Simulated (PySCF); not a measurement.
## Finite-field polarisability of Po⁺ (polonium, charge +1)

[Xe] 4f14 5d10 6s2 6p3, high-spin 4S determinant. All numbers are calculated (PySCF 2.14, scalar relativity by spin-free X2C-1e, in aug-cc-pVTZ-DK3). Frozen: [Xe] 4f14 5d10. Energy changes in a uniform field (μhartree):

```tsv
axis	F (au)	HF	MP2	CCSD	CCSD(T)
x	0.0028	-98.083	-98.546	-98.752	-98.838
x	0.0056	-392.460	-394.316	-395.141	-395.485
```

(1) Derive α along x at CCSD(T) from the two fields.

(2) And the mean polarisability at each level?

Spin-orbit coupling is strong in this species (close to jj coupling), so the high-spin LS determinant is a model state, not a physical level.

## Answers

(1) With ΔE = −αF²/2 − γF⁴/24, α = −(16 ΔE(F) − ΔE(2F))/(6F²) = 25.21 bohr³.

(2) HF 25.02, MP2 25.14, CCSD 25.19, CCSD(T) 25.21 bohr³.
